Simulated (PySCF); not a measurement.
Ionisation energy of Rf⁹⁵⁺ by level of theory

Rf⁹⁵⁺ [He] 2s2 2p5 [2p1/2^2 2p3/2^3, M_J = 3/2] → Rf⁹⁶⁺ [He] 2s2 2p4 [2p1/2^2 2p3/2^2, M_J = 2], as a difference of total energies. Computed with PySCF 2.14 in an even-tempered Gaussian basis (16 s from 100 bohr⁻², ratio 2.4; 14 p from 140 bohr⁻², ratio 2.4; 5 d from 450 bohr⁻², ratio 2.6; 4 f from 680 bohr⁻², ratio 2.6), with the two-component X2C-1e Hamiltonian. Correlated levels: nothing frozen; the 26 highest virtual spinors dropped. "Screened" scales the spin-orbit matrix elements by Boettger's factors to mimic the two-electron term; Breit and QED terms are absent.

```json
{"method": "GHF (spin-free)", "ionisation energy (eV)": "35386.0"}
{"method": "GMP2 (spin-free)", "ionisation energy (eV)": "35388.0"}
{"method": "GHF (screened spin-orbit)", "ionisation energy (eV)": "33613.7"}
{"method": "GMP2 (screened spin-orbit)", "ionisation energy (eV)": "33615.6"}
```

For this ion Breit and QED terms and the two-electron picture change, all absent here, outweigh the correlation shift from GHF to GMP2.

The spin-free rows relax to the high-spin LS determinant and lack the spin-orbit shift.

The labels give the starting determinants; with spin-orbit coupling the two ends relaxed to ⟨J²⟩ = 3.75, ⟨L²⟩ = 2.14, ⟨S²⟩ = 0.89 and ⟨J²⟩ = 6.00, ⟨L²⟩ = 3.41, ⟨S²⟩ = 1.43.

For comparison: 33600 ± 400 eV (theoretical estimate listed by NIST; NIST Atomic Spectra Database, ionization energies).
